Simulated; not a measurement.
Computed with an electronic-structure code on PBE0-D4/def2-TZVP structures; ΔE is electronic, products minus reactants. CCSD(T)/CBS adds triple-zeta CCSD(T) − MP2 to the extrapolated MP2 energy (def2 sets, frozen cores). DFT in def2-TZVPP. For Ge outer-core shells are correlated without core-valence functions, which leaves a few kJ/mol of doubt a bond. Scalar relativity is left out up to krypton. One conformer a species, not always the lowest.

Reaction (ligand exchange at a Ge–N bond): `C[N]([GeH3])[SiH2]F` + `CBS` → `CB[S][GeH3]` + `CN[SiH2]F`

CCSD(T)/CBS gives -32.3 kJ/mol.

Problem. Another level gave -43.3 kJ/mol. Which?
A. ωB97M-V/def2-TZVPP
B. r2SCAN/def2-TZVPP
C. MP2/def2-TZVPP
D. PBE/def2-TZVPP

Solution. D. PBE -43.3, r2SCAN -39.3, MP2/def2-TZVPP -30.4, ωB97M-V -34.9 kJ/mol.

Largest T1 diagnostic among the species: 0.013.

The D4 term adds +4.7 kJ/mol with B3LYP and +2.6 kJ/mol with PBE0; it sums over pairs of atoms, weighted by their polarisabilities, and B3LYP, whose exchange is more repulsive, gets the larger term. In def2-TZVPP, CCSD(T) changes the Hartree–Fock value by +9.3 kJ/mol (the triples alone add +0.7 kJ/mol) and MP2 changes it by +8.0 kJ/mol.

B3LYP here is the variant with VWN-RPA as its local correlation; programs differ in this.

CCSD(T)/CBS has its own doubt, a few kJ/mol and more with outer-core shells, so smaller differences from it don't rank the levels.

Wall-clock times of runs on species here: PBE0-D4/def2-TZVP vibrational analysis (3 runs), 62 s to 3.2 min each. They ran on 2 threads of AMD EPYC 7R13 (where recorded), plus one NVIDIA H100 GPU for one of the runs. Some shared hosts and GPUs; development build.
